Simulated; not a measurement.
Results of a calculation; reference values are marked as such.
All-electron atom: neutral caesium in [Xe] 6s1.

Code: a radial shooting solver on a logarithmic mesh with Libxc functionals. Model: Dirac Kohn-Sham, LDA (Slater exchange, Perdew-Wang correlation), spin-unpolarised, spherical densities, point nucleus.

Energy parts (eV):
total: -211818.15
kinetic: 225524.59
electron-nucleus: -515249.23
Hartree: 82981.42
exchange-correlation: -5074.94

Orbitals (lengths in bohr, moments of r in powers of bohr):
1s1/2: occ. 2; eigenvalue (eV) -35733.35; <r^2> 0.0009264; small-component weight 4.11e-02
2s1/2: occ. 2; eigenvalue (eV) -5604.107; <r^2> 0.01479; small-component weight 8.85e-03
2p1/2: occ. 2; eigenvalue (eV) -5274.615; <r^2> 0.01089; small-component weight 8.89e-03
2p3/2: occ. 4; eigenvalue (eV) -4922.807; <r^2> 0.01217; small-component weight 8.41e-03
3s1/2: occ. 2; eigenvalue (eV) -1164.595; <r^2> 0.1024; small-component weight 2.65e-03
3p1/2: occ. 2; eigenvalue (eV) -1026.713; <r^2> 0.09707; small-component weight 2.60e-03
3p3/2: occ. 4; eigenvalue (eV) -959.3271; <r^2> 0.1050; small-component weight 2.47e-03
3d3/2: occ. 4; eigenvalue (eV) -716.1587; <r^2> 0.08722; small-component weight 2.35e-03
3d5/2: occ. 6; eigenvalue (eV) -701.8360; <r^2> 0.08948; small-component weight 2.31e-03
4s1/2: occ. 2; eigenvalue (eV) -219.4757; <r^2> 0.5458; small-component weight 7.92e-04
4p1/2: occ. 2; eigenvalue (eV) -169.9804; <r^2> 0.5919; small-component weight 7.29e-04
4p3/2: occ. 4; eigenvalue (eV) -156.1150; <r^2> 0.6385; small-component weight 6.85e-04
4d3/2: occ. 4; eigenvalue (eV) -75.5296; <r^2> 0.8056; small-component weight 5.42e-04
4d5/2: occ. 6; eigenvalue (eV) -73.2324; <r^2> 0.8261; small-component weight 5.31e-04
5s1/2: occ. 2; eigenvalue (eV) -26.8636; <r^2> 3.407; small-component weight 1.56e-04
5p1/2: occ. 2; eigenvalue (eV) -14.7600; <r^2> 4.666; small-component weight 1.16e-04
5p3/2: occ. 4; eigenvalue (eV) -13.0892; <r^2> 5.154; small-component weight 1.05e-04
6s1/2: occ. 1; eigenvalue (eV) -2.2249; <r^2> 35.04; small-component weight 1.44e-05

The highest occupied level is 6s1/2 at -2.225 eV. Summed over all electrons, <r^2> = 86.62 bohr^2, which gives a Langevin (diamagnetic) susceptibility term of -68.6 x 10^-6 cm^3/mol.

Time and hardware: the calculation behind this took 0.17 s of wall time on one thread (processor not recorded).
